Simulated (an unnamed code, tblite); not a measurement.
Removing and adding an electron: BeMe(C6F5) (C7H3BeF5). Charge 0, multiplicity 1. Geometry: r2SCAN-D4/def2-SVP. The unnamed code, gas phase; energy differences of separate SCF runs; the oxidised species was run as a doublet alone; the reduced species was run as a doublet alone.

Cartesian coordinates in Å:
```
Be -0.2420 -1.6126 0.8243
C -0.4714 -3.0683 1.5998
H 0.4627 -3.6540 1.6815
H -1.1990 -3.7166 1.0777
H -0.8505 -2.9440 2.6308
C -0.0130 -0.1248 0.0495
C 1.2274 0.5171 0.0299
F 2.2795 -0.0572 0.6316
C 1.4384 1.7489 -0.5911
F 2.6325 2.3321 -0.5891
C 0.3598 2.3736 -1.2258
F 0.5340 3.5438 -1.8219
C -0.9019 1.7696 -1.2349
F -1.9192 2.3724 -1.8412
C -1.0581 0.5374 -0.5989
F -2.2791 -0.0173 -0.6221
```

The xTB rows come from tblite. HOMO above LUMO, or a gap near zero within one spin, warns that the state may not be the lowest or that an electron is smeared out.

**Question.** Estimate orbital energies and vertical ionisation energies and electron affinities at: GFN1-xTB; GFN2-xTB; LDA (SPW92)/def2-TZVP; PBE-D4/def2-TZVP; PBE0-D4/def2-TZVP.

**Answer.** 
| level | −HOMO (eV) | vertical IE (eV) | −LUMO (eV) | vertical EA (eV) | HOMO–LUMO gap (eV) | IE − EA (eV) | remarks |
| --- | --- | --- | --- | --- | --- | --- | --- |
| GFN1-xTB | 12.30 | 14.84 | 8.56 | 5.84 | 3.74 | 9.00 | – |
| GFN2-xTB | 11.32 | 14.18 | 8.13 | 5.30 | 3.19 | 8.88 | – |
| LDA (SPW92)/def2-TZVP | 6.52 | 9.27 | 2.62 | 0.21 | 3.90 | 9.05 | HOMO above zero (-1 doublet), gap within one spin near zero (+1 doublet) |
| PBE-D4/def2-TZVP | 6.26 | 9.01 | 2.33 | 0.04 | 3.93 | 8.97 | HOMO above zero (-1 doublet), gap within one spin near zero (+1 doublet) |
| PBE0-D4/def2-TZVP | 7.49 | 9.40 | 1.60 | 0.04 | 5.89 | 9.36 | HOMO above zero (-1 doublet) |

   A HOMO above zero means that the electron is unbound at that level or that self-interaction error raises the level; the energy of removing that electron tells which. Raw xTB energy differences between charge states are shifted by several eV; the methods need an empirical correction for them. Sets without diffuse functions give affinities that are too small.

Timing (inputs of 16 atoms), wall time on AMD EPYC: PBE-D4/def2-TZVP single point in the unnamed code (3 runs), 14 to 76 s each on 6 threads; PBE0-D4/def2-TZVP single point in the unnamed code (3 runs), 39 s to 2.1 min each on 6 threads. The times give a sense of scale, and aren't a controlled comparison. The hosts were shared, so the times are rough. The unnamed code was a development build.
